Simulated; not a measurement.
Values are calculated unless marked as measured or tabulated.
Q: Bk50+, configuration [Kr] 4d10 4f1. Level of theory: scalar-relativistic Kohn-Sham, PBE, spin-polarised, spherical densities, finite nucleus; open shells are filled with parallel spins first (spin-orbit coupling, left out, can overturn this in heavy ions); Fermi nuclear charge, rms radius 5.82 fm (estimated from 0.836 A^(1/3) + 0.57 fm) (a radial shooting solver on a logarithmic mesh with Libxc functionals). Some entries of the table are withheld. Estimate them.

orbital,occ.,eigenvalue (hartree),r(max) (bohr)
1s down,1,-4941.663,0.007360
1s up,1,-4941.662,0.007360
2s up,1,-1014.928,0.04444
2s down,1,-1014.925,0.04444
2p up,3,-843.4300,0.03857
2p down,3,-843.4274,0.03857
3s up,1,-325.2607,0.1259
3s down,1,-325.1856,0.1259
3p up,3,-277.9823,0.1299
3p down,3,-277.9009,0.1298
3d up,5,-240.7449,0.1064
3d down,5,-240.6822,0.1063
4s up,1,-141.6051,0.2716
4s down,1,-141.5039,0.2716
4p up,3,(1),0.2890
4p down,3,(2),0.2890
4d up,5,-110.2218,0.2859
4d down,5,-110.1296,0.2859
4f up,1,-96.97591,0.2356
4f down,0,-96.86054,0.2357

A: 
(1) 4p up eigenvalue (hartree): -124.8801
(2) 4p down eigenvalue (hartree): -124.7889

Timing: the run behind this needed 0.19 s on one thread (processor not recorded).
